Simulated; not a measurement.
**A barrier at the coupled-cluster level**

Start structure (CH$_{4}$BFO, singlet), relaxed at PBE0-D4/def2-TZVP:

B1  (-0.068, -1.298, -0.258)
H2  (0.821, -1.216, -1.057)
O3  (-0.531, -0.246, 0.429)
C4  (0.003, 1.051, 0.256)
H5  (0.814, 1.058, -0.477)
F6  (-0.630, -2.475, -0.030)
H7  (-0.792, 1.719, -0.078)
H8  (0.382, 1.407, 1.216)
(Å)

The step: CH₄BFO ([CH3][O][BH][F]) → CH₂BFO ([F][B]1[CH2][O]1) + H₂; bonds formed: B1–C4, H2–H5; bonds broken: B1–H2, C4–H5. Program: an electronic-structure code. Basis: def2-TZVPP and def2-QZVPP. Cores are frozen in the correlated methods. Extrapolation: Hartree–Fock as exp(−7.88 √X), correlation as X^−2.97. Energies below are by CCSD(T) at an estimated basis limit (MP2 extrapolated from triple and quadruple zeta, plus CCSD(T) − MP2 in triple zeta).

Task: What are the electronic barrier and the energy of the step, from the start structure to the end structure? (To be estimated.)

Result: The calculation gives: Barrier 3.350 eV; step energy 2.164 eV (uphill); reverse barrier, their difference, 1.185 eV. Barrier and step energy count from the start structure, the reverse barrier from the end structure.

The saddle point: One imaginary mode of 938i cm⁻¹.
| pair | start (Å) | saddle (Å) | end (Å) |
| --- | --- | --- | --- |
| B1–C4 | 2.40 | 1.60 | 1.50 |
| H2–H5 | 2.35 | 0.98 | 0.75 |
| B1–H2 | 1.20 | 1.34 | 3.00 |
| C4–H5 | 1.09 | 1.78 | 3.56 |

Zero-point energy (harmonic, PBE0-D4): ZPE is 1.592 eV at the start and 1.459 eV at the saddle, so the barrier goes from 3.350 to 3.217 eV.

First-order rate constant out of the start structure at 898 K by transition-state theory, with harmonic vibrational free energies alone and no tunnelling: ΔA‡ = 3.384 eV, so k = (kB T/h) exp(−ΔA‡/kB T) ≈ 10^-6 s⁻¹ (an order of magnitude at best: rotation, the number of equivalent paths and anharmonicity are left out).

T1 diagnostic: at most 0.015.

Labels in which every atom is bracketed show which atoms are joined, not bond orders.

For scale, one of the runs: CCSD(T)/def2-TZVPP, 180 basis functions, launched by `dft run in.yaml --threads 2 --pin off --events-out ev --progress --plain --max-ram 4352MiB`. Hardware: 2 CPU threads of an Intel Xeon Platinum 8488C, shared host. Wall time 44 s; peak host memory 1.9 GiB.
